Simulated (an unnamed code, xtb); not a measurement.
Final energies of C2H10Si2 (drawn as C[SiH2]C[SiH3]), multiplicity 1 in kcal/mol relative to the start "bond C1-H6 stretched by 0.9 A", each level at its own relaxed geometry (xtb for GFN2-xTB, else the unnamed code in def2-TZVP; the unnamed code runs restricted). An optimiser finds the nearest stationary point, so a lower structure may exist.

The structure taken as zero, at PBE0/def2-TZVP:

```xyz
14

C     -1.8627    -0.6695     0.4066
Si    -0.8926     0.3280    -0.8443
C      0.9431    -0.0587    -0.7843
Si     1.8158     0.3706     0.8140
H     -1.5408    -0.4506     1.4273
H     -1.7355    -1.7415     0.2350
H     -2.9288    -0.4421     0.3331
H     -1.0882     1.7836    -0.5887
H     -1.4100     0.0412    -2.2132
H      1.4347     0.4864    -1.5980
H      1.0869    -1.1257    -0.9889
H      1.2393    -0.3953     1.9529
H      1.6709     1.8213     1.1115
H      3.2680     0.0526     0.7369
```
Charge 0, spin multiplicity 1.

```csv
start,ends at PBE0 as,GFN2-xTB,PBE,PBE0
bond C1-H6 stretched by 0.9 A,same bonds (C1),0.0,0.0,0.0
positions of C1 and Si4 exchanged,CC[SiH2][SiH3] (C1),2.5,9.8,10.9
positions of C1 and Si2 exchanged,[SiH3]CC[SiH3] (C2),-2.4,16.1,16.5
```
